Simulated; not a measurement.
Reactions of `C=NC(=C)N`.

Isolated molecules relaxed with PBE0-D4/def2-TZVP; ΔE leaves out vibrations. CCSD(T)/CBS adds triple-zeta CCSD(T) − MP2 to the extrapolated MP2 energy (def2 sets, frozen cores). This one scheme is used for every species, atoms too. For atomizations the MP2-based limit and the directly extrapolated one differ by several kJ/mol either way, and by 10 to 25 for some Ge, Se and Sn compounds, so smaller differences from it don't rank the levels. Open shells (•) are unrestricted, without spin–orbit coupling. Spin–orbit coupling would lower the free atoms: a little for C. Each species was taken in one conformer, which may not be the lowest.

```csv
reaction,MP2/CBS(def2) (kJ/mol)
`C=NC(=C)N` + H₂ → `C=CN=C` + NH₃,-57
`C=NC(=C)N` → `CNC1C=N1`,106
`C=NC(=C)N` + H–F → `C=NC(=C)F` + NH₃,30
`C=NC(=C)N` + CH₃OH → `C=C(N)OC` + `C=N`,9
`C=NC(=C)N` → 3 C• + 6 H• + 2 N•,4491
`C=NC(=C)N` → `C#CNCN`,90
`C=NC(=C)N` + `BO` → `BOC(=C)N` + `C=N`,46
`C=NC(=C)N` → `NC1=NCC1`,-25
`C=NC(=C)N` → `C=NC(C)=N`,-22
```

Question: Give the CCSD(T)/CBS values in the same order. (An estimate is asked.)

Answer: the program gave: -64, 114, 18, 4, 4409, 99, 37, -18, -25 kJ/mol.

Largest T1 diagnostic: 0.014, for `BOC(=C)N`.

Wall times of runs on species here (2 to 12 atoms): PBE0-D4/def2-TZVP relaxation (15 runs), 0.15 to 45 s each; PBE0-D4/def2-TZVP vibrational analysis (10 runs), 0.15 s to 3.6 min each. They ran on 2 to 4 threads of various AMD EPYC, Arm Neoverse and Intel Xeon processors (where recorded). Some hosts were shared, so the times are rough. The program was a development build.
